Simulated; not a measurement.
Consider the substitution at a C–Zn bond: `[CH3][Zn][N](C)C` + `COCN` → `CNCOC` + `C[N](C)[ZnH]`.

Isolated molecules relaxed with PBE0-D4/def2-TZVP; ΔE leaves out vibrations. CCSD(T)/CBS is the MP2 limit (def2-TZVPP, def2-QZVPP) plus CCSD(T) − MP2 in def2-TZVPP, frozen cores. This one scheme is used for every species. DFT in def2-TZVPP. B3LYP here is the variant with VWN-RPA as its local correlation; programs differ in this. Scalar relativity is left out up to krypton. Each species was taken in one conformer, which may not be the lowest.

```json
{"level": "PBE-D4", "ΔE (kJ/mol)": "55.1", "difference from CCSD(T)/CBS": "-4.3"}
{"level": "r2SCAN-D4", "ΔE (kJ/mol)": "55.6", "difference from CCSD(T)/CBS": "-3.8"}
{"level": "B3LYP-D4", "ΔE (kJ/mol)": "51.6", "difference from CCSD(T)/CBS": "-7.8"}
{"level": "ωB97X-V", "ΔE (kJ/mol)": "50.5", "difference from CCSD(T)/CBS": "-8.9"}
{"level": "ωB97M-V", "ΔE (kJ/mol)": "53.8", "difference from CCSD(T)/CBS": "-5.6"}
{"level": "B2PLYP", "ΔE (kJ/mol)": "57.7", "difference from CCSD(T)/CBS": "-1.7"}
{"level": "PBE", "ΔE (kJ/mol)": "58.4", "difference from CCSD(T)/CBS": "-1.0"}
{"level": "PBE0", "ΔE (kJ/mol)": "56.6", "difference from CCSD(T)/CBS": "-2.8"}
{"level": "B3LYP", "ΔE (kJ/mol)": "56.7", "difference from CCSD(T)/CBS": "-2.7"}
{"level": "MP2/def2-TZVPP", "ΔE (kJ/mol)": "61.9", "difference from CCSD(T)/CBS": "2.5"}
{"level": "SCS-MP2/def2-TZVPP", "ΔE (kJ/mol)": "56.6", "difference from CCSD(T)/CBS": "-2.8"}
{"level": "CCSD/def2-TZVPP", "ΔE (kJ/mol)": "54.2", "difference from CCSD(T)/CBS": "-5.2"}
{"level": "CCSD(T)/def2-TZVPP", "ΔE (kJ/mol)": "55.3", "difference from CCSD(T)/CBS": "-4.1"}
{"level": "HF/CBS(def2)", "ΔE (kJ/mol)": "44.8", "difference from CCSD(T)/CBS": "-14.6"}
{"level": "MP2/CBS(def2)", "ΔE (kJ/mol)": "66.0", "difference from CCSD(T)/CBS": "6.6"}
{"level": "CCSD/CBS(def2)", "ΔE (kJ/mol)": "58.3", "difference from CCSD(T)/CBS": "-1.1"}
{"level": "CCSD(T)/CBS", "ΔE (kJ/mol)": "59.4", "difference from CCSD(T)/CBS": "0"}
```

Largest T1 diagnostic among the species: 0.015.

In def2-TZVPP, CCSD(T) changes the Hartree–Fock value by +10.9 kJ/mol (the triples alone add +1.1 kJ/mol) and MP2 by +17.5 kJ/mol. The D4 term adds −5.1 kJ/mol with B3LYP and −2.8 kJ/mol with PBE0; it sums over pairs of atoms, weighted by their polarisabilities, and B3LYP, whose exchange is more repulsive, gets the larger term.

Wall times of runs on species here (11 to 14 atoms): PBE0-D4/def2-TZVPP single point (4 runs), 2.5 to 7.5 s each on 2 to 4 threads; B3LYP-D4/def2-TZVPP single point (4 runs), 3.9 to 15 s each on 2 to 4 threads; wB97X-V/def2-TZVPP single point (4 runs), 6.5 to 24 s each on 2 to 4 threads; PBE0-D4/def2-TZVP relaxation (4 runs), 17 to 75 s each on 2 to 4 threads, plus one NVIDIA H100 GPU for one of the runs; CCSD(T)/def2-QZVPP single point, 47 s on one NVIDIA H100 GPU, with 2 threads; PBE0-D4/def2-TZVP vibrational analysis (3 runs), 2 to 2.6 min each on 2 to 4 threads, plus one NVIDIA H100 GPU for one of the runs. They ran on AMD EPYC 7R13 or Arm Neoverse V2 (where recorded). Some hosts and some GPUs were shared with other jobs. The program was a development build.
